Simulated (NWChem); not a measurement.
|  | SMILES | formula | geometry optimised at |
|---|---|---|---|
| A | CC(Br)Br | C2H4Br2 | PBE0/def2-SVP |
| B | Br[SiH2]Br | SiH2Br2 | PBE0/def2-SVP |
| C | BrC(Cl)(Br)Br | CBr3Cl | PBE0/def2-SVP |
| D | C[SiH](C)C | C3H10Si | PBE0/def2-SVP |

Q: Rank by dipole moment, lowest first, as NWChem gives it at BLYP/def2-TZVPD.

A: C (0.05 D), D (0.56 D), B (0.99 D), A (1.90 D)
